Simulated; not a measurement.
Charge is removed step by step from the 4s1/2 level of Tc4+, starting from [Kr] 4d3. Calculated with a radial shooting solver on a logarithmic mesh with Libxc functionals: Dirac Kohn-Sham, PBE, spin-unpolarised, spherical densities, point nucleus; open shells fill j = l - 1/2 first. At the starting occupation the eigenvalue is -119.02 eV. Estimate the energy to remove one whole electron from this level, the eigenvalue at the end, and how far E(n) bends from a straight line.

Answer. Delta-SCF 128.43 eV; final eigenvalue -137.99 eV; the deviation from the straight line is -2.371 eV at 0.5 electron removed, the largest on the grid computed. Slater's transition state (half an electron removed) gives 128.40 eV. Integrating minus the eigenvalue over the occupation (Janak's theorem) gives 128.43 eV. The mean slope of the eigenvalue, de/dn, is 19.0 eV per electron.

Run times: 5 timed runs behind this took 0.08 to 0.09 s of wall time each (median 0.08 s), on one thread (processor not recorded).
